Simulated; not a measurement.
Question: Name a neutral molecule of C, F, Si and H with HOMO energy (PBE/def2-TZVPP) between -6.65 and -6.35 eV and HOMO–LUMO gap (B3LYP/def2-TZVPP) between 6.80 and 7.10 eV (PBE0-D4/def2-TZVP geometry).

Answer: `FC1[SiH2]C[SiH2]1` (-6.36 eV, 6.89 eV); `C=C(F)[SiH3]` (-6.60 eV, 6.95 eV); `CC1=C(F)[SiH2]1` (-6.45 eV, 6.95 eV); `C=C(C)[SiH2]F` (-6.65 eV, 6.95 eV); `C[SiH2]C=C(F)F` (-6.42 eV, 6.99 eV). Other molecules can fit too; these were computed, each in one conformer that needn't be the lowest.

B3LYP here is the variant with VWN-RPA as its local correlation; programs differ in this.

Wall-clock time of a run on species here: PBE0-D4/def2-TZVP vibrational analysis, 94 s. It ran on 2 threads of Arm Neoverse V2. Shared host; development build.
